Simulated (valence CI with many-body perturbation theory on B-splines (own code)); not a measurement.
Values are calculated unless marked as measured or tabulated.
## Basis-set convergence for Cn⁸⁰⁺

Level of theory: relativistic CI+MBPT: four valence electrons over a frozen Dirac-Fock core [Ar] 3d10, radial functions for each j: 9 s, 9 p, 8 d, 6 f, 3 g, 1 h, with the one-electron correlation potential Σ1, the two-electron term Σ2, the three-electron term Σ3, Breit, model QED; selected CI, second order for the rest, scaled by the run's own slope (own B-spline code, finite nucleus).

The last digits are not significant, and no measured levels were compared; by estimate large intervals hold to a few tenths of a per cent, small ones and those within an open d or f shell to about a per cent. The start configuration was taken from a lighter ion of the sequence.

The reference run has the lowest level (4s^2 4p1/2^2) J=0 and an ionisation energy of 7650.05 eV. Its largest variational space holds 20000 state functions.

Levels are named by their leading jj configuration (3d3/2^4 stands for four electrons in 3d with j = 3/2), which in mixed levels can hold well under half, so a name can repeat and another be missing.

Changed runs:
A. basis 6 s, 6 p, 5 d, 3 f, 1 g
B. basis 5 s, 5 p, 4 d, 2 f

Excitation energies of the reference run in cm⁻¹, and shifts in cm⁻¹:

```
                 Level  Reference      A      B
(4s^2 4p1/2 4p3/2) J=1    7642400   -191   -715
(4s^2 4p1/2 4p3/2) J=2    7697500    -68   -250
(4s 4p1/2^2 4p3/2) J=2    9339080   -172   -621
(4s 4p1/2^2 4p3/2) J=1    9534890    -65   -108
(4s^2 4p1/2 4d3/2) J=2   10019500   -110    -24
(4s^2 4p1/2 4d3/2) J=1   10304900   +198  +1390
(4s^2 4p1/2 4d5/2) J=2   11541900    -88   +197
(4s^2 4p1/2 4d5/2) J=3   11562600    +51   +773
(4s 4p1/2^2 4d3/2) J=1   11734900   -153   +8.6
(4s 4p1/2^2 4d3/2) J=2   11797100    -16   +544
(4s 4p1/2^2 4d5/2) J=3   13220400   -142    +48
(4s 4p1/2^2 4d5/2) J=2   13336900   +113  +1104
Ionisation energy (eV)    7650.05  -0.06  -0.21
```

Run times: 3 timed runs behind this needed 20 to 38 s of wall time each, on one thread of Arm Neoverse V2. The hosts were shared with other jobs, which can slow a run.
